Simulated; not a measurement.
Results of a calculation; reference values are marked as such.
Q: Coulomb parameter of the 5f shell of the plutonium ion Pu3+ in the model configuration [Rn] 5f4 7s1, as a second difference U = [E(n + 0.5) + E(n - 0.5) - 2 E(n)] / (0.5)^2 with all orbitals relaxed. "Bare": the charge of the atom changes with n. "Screened": the 7s shell takes up the change at fixed total charge, which measures U(5f,5f) + U(7s,7s) - 2 U(5f,7s). Level of theory: Dirac Kohn-Sham, BLYP, spin-unpolarised, spherical densities, finite nucleus; open shells are shared between the two j in proportion to 2j + 1; Fermi nuclear charge, rms radius 5.8948 fm (a radial shooting solver on a logarithmic mesh with Libxc functionals). Estimate both.

A: U(bare) = 14.597 eV, U(screened by 7s) = 4.214 eV.

Timing: 5 timed runs behind this needed 0.19 s of wall time each, on one thread (processor not recorded).
